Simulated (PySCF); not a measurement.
H2Si, triplet, at a GFN2-xTB geometry.

Here is a job for PySCF.
```python
from pyscf import gto, scf, dft

mol = gto.M(
    atom='''
Si   -0.00166170    0.08538378    0.00495698
H    -1.25761844   -0.62511866    0.01233517
H     1.28088231   -0.57025423   -0.08173290
''',
    basis='6-311g**',
    spin=2,
    verbose=4,
)

mf = dft.UKS(mol)
mf.xc = 'wb97m_v'
mf = mf.density_fit(auxbasis='def2-universal-jkfit')
mf.kernel()
```

**Question.** What number of basis functions does DF-WB97M-V/6-311G** in PySCF give?

**Answer.** 38

**Question.** Give the <S^2> at the level DF-WB97M-V/6-311G**.

**Answer.** 2.001

**Question.** Predict the Mulliken (on the basis functions themselves) charges in atom order from DF-WB97M-V/6-311G**.

**Answer.** Si1 0.17, H2 -0.09, H3 -0.09

**Question.** Predict the total energy from DF-WB97M-V/6-311G**.

**Answer.** -290.547550 Ha

**Question.** Estimate the dipole moment that DF-WB97M-V/6-311G** returns for this input.

**Answer.** 0.04 D

These values belong to the state on which the SCF converged, which isn't shown to be the lowest.
